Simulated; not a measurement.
Program: an electronic-structure code.

input.yaml

```yaml
crystal:
  periodic: [false, false, false]
  atoms:
    - { symbol: Si, position_ang: [0.020662, 1.105746, -0.499413] }
    - { symbol: F, position_ang: [0.696612, -0.247036, 0.083451] }
    - { symbol: F, position_ang: [-1.017261, 0.678951, -1.662716] }
    - { symbol: F, position_ang: [-0.823049, 1.792211, 0.696188] }
    - { symbol: H, position_ang: [1.049291, 2.016927, -1.014088] }
    - { symbol: H, position_ang: [0.146201, -2.340629, 1.045249] }
    - { symbol: H, position_ang: [-0.072456, -3.006171, 1.35133] }
basis:
  gaussian: { orbitals: cc-pVDZ }
hamiltonian:
  xc: cam_b3lyp
  dispersion: d4
neb:
  order_check: false
  images: 5
  f_tol: 0.03
  max_iterations: 8
  initial_path: linear
  final_atoms:
    - { symbol: Si, position_ang: [-0.29876979, 0.16361164, -0.63743564] }
    - { symbol: F, position_ang: [1.28985994, -0.8016536, 1.32210319] }
    - { symbol: F, position_ang: [-1.41543, 0.87277941, -1.59419203] }
    - { symbol: F, position_ang: [-0.75138908, 0.58013495, 0.90242421] }
    - { symbol: H, position_ang: [1.00299105, 0.78875809, -0.93775077] }
    - { symbol: H, position_ang: [0.61464523, -0.30803007, 1.74252134] }
    - { symbol: H, position_ang: [-0.44190735, -1.29560142, -0.7976693] }
  optimiser: quickmin
```

Launched with:

```bash
$ dft run input.yaml --threads 2 --pin off --max-ram 3072MiB --backend cpu --events-out ev --progress --plain --runs-dir out
```

Question: What does the program answer?

Answer: The input was rejected before any iteration.

```
Error: YAML parse error: error: line 30 column 14: unknown variant `quickmin`, expected one of quadratic_models, fire, lbfgs
  --> <input>:30:14
   |
28 |     - { symbol: H, position_ang: [0.61464523, -0.30803007, 1.74252134] }
29 |     - { symbol: H, position_ang: [-0.44190735, -1.29560142, -0.7976693] }
30 |   optimiser: quickmin
   |              ^ unknown variant `quickmin`, expected one of quadratic_models, fire, lbfgs
```

Cost: the CAM-B3LYP-D4/cc-pVDZ path search behind this (7 atoms in its input) lasted 0.02 s of wall time on 2 threads of Arm Neoverse V1. The host was shared, and the program was a development build.
